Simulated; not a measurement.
Calculated with an electronic-structure code (gas phase, PBE0-D4/def2-TZVP geometries, no zero-point term in ΔE). CCSD(T)/CBS adds triple-zeta CCSD(T) − MP2 to the extrapolated MP2 energy (def2 sets, frozen cores). This one scheme is used for every species. Each species was taken in one conformer, which may not be the lowest.

`C[SiH2][SiH](F)F` + HCl → `F[SiH](F)Cl` + `C[SiH3]`  (cleavage of the Si–Si bond)

`C[SiH2][SiH](F)F`:

```xyz
11

C     1.438    0.928   -0.260
Si    0.490   -0.422    0.626
Si   -1.699   -0.577   -0.196
F    -2.434    0.830   -0.017
F    -1.656   -0.866   -1.766
H     0.951    1.895   -0.121
H     2.458    0.999    0.124
H     1.489    0.723   -1.331
H     0.405   -0.155    2.089
H     1.137   -1.751    0.441
H    -2.578   -1.606    0.411
```

HCl:

```xyz
2

Cl   -0.223    0.433    0.414
H     0.223   -0.433   -0.414
```

`F[SiH](F)Cl`:

Cartesian coordinates in Å:
```
F -0.391 0.190 1.530
Si -0.033 -0.091 0.020
F 1.374 -0.801 -0.013
Cl 0.095 1.668 -0.962
H -1.045 -0.966 -0.576
```

`C[SiH3]`:

Cartesian coordinates in Å:
```
C 0.269 -0.639 -0.703
Si -0.241 0.572 0.629
H -0.344 -1.542 -0.661
H 1.314 -0.932 -0.582
H 0.153 -0.196 -1.694
H -1.665 0.967 0.463
H 0.594 1.802 0.568
H -0.080 -0.033 1.979
```

| level | ΔE (kcal/mol) |
| --- | --- |
| CCSD(T)/def2-SVP | -27.4 |
| CCSD(T)/def2-TZVPP | -27.9 |

What does CCSD(T)/CBS give? (Best estimate.)

The program gave: -28.1 kcal/mol. The listed levels differ from it by 0.7, 0.2 kcal/mol.

Largest T1 diagnostic among the species: 0.012.

Leaving LDA and LC-ωPBE aside and taking each functional with its dispersion term where it has one, the values, not all of them listed here, spread over 5.1 kcal/mol, from ωB97M-V to PBE-D4. From PBE to PBE0 (25 % exact exchange), in def2-TZVPP and without D4, ΔE moves by −1.6 kcal/mol.

CCSD(T)/CBS has its own doubt, a few kJ/mol and more with outer-core shells, so smaller differences from it don't rank the levels.

Wall times of runs on species here (2 to 11 atoms): LC-wPBE/def2-TZVPP single point, 0.75 s on 4 threads; PBE0-D4/def2-TZVPP single point (4 runs), 0.2 to 3.4 s each on 2 to 4 threads; wB97M-V/def2-TZVPP single point (4 runs), 0.8 to 14 s each on 2 to 4 threads; PBE0-D4/def2-TZVP vibrational analysis (4 runs), 1.5 to 64 s each on 2 to 4 threads. They ran on AMD EPYC 9R45 or Arm Neoverse V2 (where recorded). Some hosts were shared, so the times are rough. The program was a development build.
